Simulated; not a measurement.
Valence configurations of No+ (all share [Rn]). Calculated with a radial shooting solver on a logarithmic mesh with Libxc functionals: scalar-relativistic Kohn-Sham, r2SCAN, spin-polarised, spherical densities, finite nucleus; open shells are filled with parallel spins first (spin-orbit coupling, left out, can overturn this in heavy ions); meta-GGA in the generalised Kohn-Sham scheme; Fermi nuclear charge, rms radius 5.9 fm (estimated from 0.836 A^(1/3) + 0.57 fm). Energies are relative to 5f14 7s1; eigenvalues in eV for spin up.

\begin{tabular}{lrrrrrr}
valence & E (eV) & moment (Bohr magnetons) & e(5f) & e(6d) & e(7p) & e(7s) \\ \hline
5f14 7s1 & 0.000 & 1 & -12.951 & - & - & -10.226 \\
5f13 7s2 & 5.961 & 1 & -19.876 & - & - & -11.416 \\
5f13 6d2 & 11.760 & 3 & -17.288 & -7.174 & - & - \\
5f14 6d1 & 3.924 & 1 & -12.168 & -5.620 & - & - \\
5f12 6d2 7s1 & 19.311 & 5 & -23.828 & -9.484 & - & -12.515 \\
5f12.5 6d2.5 & 16.663 & 4 & -19.831 & -7.897 & - & - \\
5f13 6d1 7s1 & 8.295 & 3 & -18.462 & -7.868 & - & -11.510 \\
5f13.5 7s1 7p0.5 & 4.529 & 2 & -17.235 & - & -6.404 & -11.699 \\
5f14 7p1 & 4.656 & 1 & -14.841 & - & -6.356 & - \\
5f14 6d0.5 7s0.5 & 2.025 & 1 & -12.542 & -5.856 & - & -9.746 \\
\end{tabular}

NIST lists [Rn] 5f14 7s1 as the ground configuration; this level of theory agrees among the configurations tried. The energies are those of spherical high-spin densities, not of single terms.

Timing: 10 timed runs behind this needed 0.41 to 0.48 s of wall time each (median 0.44 s), on one thread (processor not recorded).
